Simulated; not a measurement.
The numbers below are computed, except where a source is named.
All-electron atom: Es38+ in [Kr] 4d10 4f14 5s1. Code: a radial shooting solver on a logarithmic mesh with Libxc functionals. Model: scalar-relativistic Kohn-Sham, BLYP, spin-polarised, spherical densities, finite nucleus; open shells are filled with parallel spins first (spin-orbit coupling, left out, can overturn this in heavy ions); Fermi nuclear charge, rms radius 5.85 fm (estimated from 0.836 A^(1/3) + 0.57 fm).

Normalised radial functions P(r) = r R(r), r in bohr:

```
   r/bohr * 4d up, o 5s up (the largest magnitude, 2.02, reaches the edge; | marks zero, & curves that meet)
0.0008493                             *  o
 0.001097                             *  o
 0.001417                             *   o
 0.001831                             *   o
 0.002365                             *   o
 0.003055                             *    o
 0.003946                             *    o
 0.005097                             *    o
 0.006584                             *   o
 0.008505                             *  o
  0.01099                             |*o
  0.01419                            o|*
  0.01833                          o  | *
  0.02368                       o     |  *
  0.03083                      o      |     *
  0.03983                       o     |        *
  0.05145                           o |            *
  0.06646                             |   o           *
  0.08585                             |         o      *
   0.1109                             |        o  *
   0.1433                             |o*
   0.1851                 * o         |
    0.239     *         o             |
   0.3088  *                       o  |
   0.3989        *                    |             o
   0.5152                  *          |                      o
   0.6656                         *   |                 o
   0.8597                            *|      o
    1.111                             * o
    1.435                             &
```

4d up: eigenvalue -2164.5 eV, 1 radial node at r = 0.148 bohr, <r> = 0.312 bohr, 90 % of the charge inside 0.458 bohr. 5s up: eigenvalue -1521.3 eV, 4 radial nodes at r = 0.0134, 0.0562, 0.146, 0.324 bohr, <r> = 0.528 bohr, 90 % of the charge inside 0.735 bohr.

Cost: the calculation behind this took 0.31 s on one thread (processor not recorded).
